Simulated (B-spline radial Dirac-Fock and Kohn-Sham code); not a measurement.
**Width and fluorescence yield of the M2 (3p1/2) hole, Rn to No**

Model: independent-particle radiative and Coulomb Auger rates from relativistic LDA hole-state orbitals, with Dirac-Fock energies. Program: an atomic code on a B-spline grid. Free neutral atoms. Recommended widths: Campbell and Papp (2001); yields: xraylib tables.

```
  Z  element  Γ (eV)  recommended Γ        ω  Coster-Kronig yield
 86       Rn    13.9           11.7  0.00594                0.882
 87       Fr    14.1           12.1  0.00632                0.881
 88       Ra    14.2           12.5  0.00673                0.879
 89       Ac    14.4           12.9  0.00716                0.878
 90       Th    14.5           13.2  0.00762                0.876
 91       Pa    14.7           13.6  0.00803                0.875
 92        U    14.8           14.1  0.00848                0.874
 93       Np    15.0              –  0.00895                0.873
 94       Pu    15.1              –  0.00941                0.872
 95       Am    15.3              –  0.00992                0.871
 96       Cm    15.4              –   0.0105                0.870
 97       Bk    15.6              –   0.0110                0.869
 98       Cf    15.7              –   0.0116                0.868
 99       Es    16.6              –   0.0116                0.873
100       Fm    16.8              –   0.0122                0.872
101       Md       ?              ?        ?                    ?
102       No    17.1              –   0.0135                0.870
```

Problem. What does the model give for Md?

Solution. Γ = 16.9 eV, ω = 0.0129, Coster-Kronig yield 0.870.

Values without a named source are computed, but for edge energies of neutral atoms, which are taken from tables.
